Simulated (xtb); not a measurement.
H4PSi, charge +1, triplet, geometry from GFN2-xTB of the parent state (a state made from the parent by changing its charge; the spin is typed, not shown lowest).

Here is a job for xtb.
```
$ xtb mol.xyz --gfn 0 --chrg 1 --uhf 2 --json

# file mol.xyz
6

Si    -1.04911466    -0.40052043     0.01885500
P      1.01373706     0.41956451    -0.01677794
H     -1.74804904     0.06851388     1.21970474
H     -1.78134464     0.04611188    -1.17066313
H      1.52574753    -0.40525435     0.97006761
H      1.48519536    -0.39555289    -1.03141021
```

Q: What does this run give for the partial charges in atom order, total energy?

A: 
| Item | Result |
|---|---|
| partial charges in atom order | Si1 0.50, P2 0.11, H3 0.06, H4 0.06, H5 0.14, H6 0.14 |
| total energy | -4.6490 Eh |
